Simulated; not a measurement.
Values are calculated unless marked as measured or tabulated.
All-electron atom: Pa II in [Rn] 5f2 6f2 (not the ground configuration).

Level of theory: scalar-relativistic Kohn-Sham, XLYP, spin-unpolarised, spherical densities, finite nucleus; Fermi nuclear charge, rms radius 5.6995 fm (a radial shooting solver on a logarithmic mesh with Libxc functionals).

Energy parts (hartree):
| part | energy |
|---|---|
| total | -27192.2415 |
| kinetic | 31798.7259 |
| electron-nucleus | -68627.5203 |
| Hartree | 10101.1218 |
| exchange-correlation | -464.5689 |

Orbitals (lengths in bohr, moments of r in powers of bohr; <r^-3> diverges for s and p1/2; r(max) is where P^2 peaks):
| orbital | occ. | eigenvalue (hartree) | <r^2> | <r^-3> | r(max) |
|---|---|---|---|---|---|
| 1s | 2 | -4149.649 | 0.0002701 | - | 0.008290 |
| 2s | 2 | -773.1329 | 0.004040 | - | 0.04913 |
| 2p | 6 | -645.2305 | 0.003590 | 45360 | 0.04184 |
| 3s | 2 | -194.8103 | 0.02587 | - | 0.1390 |
| 3p | 6 | -159.1823 | 0.02762 | 10950 | 0.1414 |
| 3d | 10 | -127.6349 | 0.02298 | 1230 | 0.1155 |
| 4s | 2 | -49.61296 | 0.1199 | - | 0.3096 |
| 4p | 6 | -37.96290 | 0.1395 | 2861 | 0.3304 |
| 4d | 10 | -26.02378 | 0.1527 | 291.9 | 0.3337 |
| 4f | 14 | -13.30252 | 0.1539 | 64.74 | 0.2907 |
| 5s | 2 | -11.29406 | 0.5199 | - | 0.6462 |
| 5p | 6 | -7.71671 | 0.6617 | 665.3 | 0.7178 |
| 5d | 10 | -3.90179 | 0.9342 | 54.66 | 0.8151 |
| 5f | 2 | -0.55758 | 2.778 | 4.919 | 1.109 |
| 6s | 2 | -2.15732 | 2.522 | - | 1.382 |
| 6p | 6 | -1.29318 | 3.764 | 109.7 | 1.645 |
| 6d | 0 | -0.49002 | 8.326 | 5.266 | 2.291 |
| 6f | 2 | -0.10877 | 54.14 | 0.1772 | 6.070 |
| 7s | 0 | -0.49535 | 13.63 | - | 3.195 |

The highest occupied level is 6f at -2.960 eV. The configuration is held as typed, so some empty levels lie below it. The density falls to 0.001 e/bohr^3 at r = 5.00 bohr.

Time and hardware: the run behind this took 0.19 s on one thread (processor not recorded).
